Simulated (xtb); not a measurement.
H₄Cl₄Ga₂N₂, singlet, geometry from GFN2-xTB (such geometries of metal compounds can be far from the true shape), atoms displaced at random by about 0.1 Å a coordinate. Base run: GFN1-xTB run with xtb.

The xtb input:
```
$ xtb mol.xyz --gfn 1 --opt --json

# file mol.xyz
12

Ga     1.49890756    -0.15541870     0.01429282
Ga    -1.37721922    -0.09933291    -0.11711565
N      0.04211662     1.32740769    -0.06761938
H      0.04081938     2.10909123    -0.63418899
H      0.04256424     2.23249460     0.62992952
Cl     2.39381086    -0.13360365     1.87623886
Cl     2.46806990    -0.18856159    -1.91081984
N     -0.18647044    -1.40036183     0.12447496
H     -0.05081410    -1.99810804    -0.74878226
H      0.08008182    -1.95503051     0.90604713
Cl    -2.29444723     0.25485562     1.89893653
Cl    -2.33895432    -0.17284346    -1.96734334
```

Base: optimiser steps 13.

A changed run: ΔE vs base (kcal/mol) -18.19; optimiser steps 12.

Q: Name the change that produced these shifts.
A. engine = lbfgs
B. opt level = extreme
C. opt level = vtight
D. opt level = loose
E. alpb = thf

A: E, alpb = thf
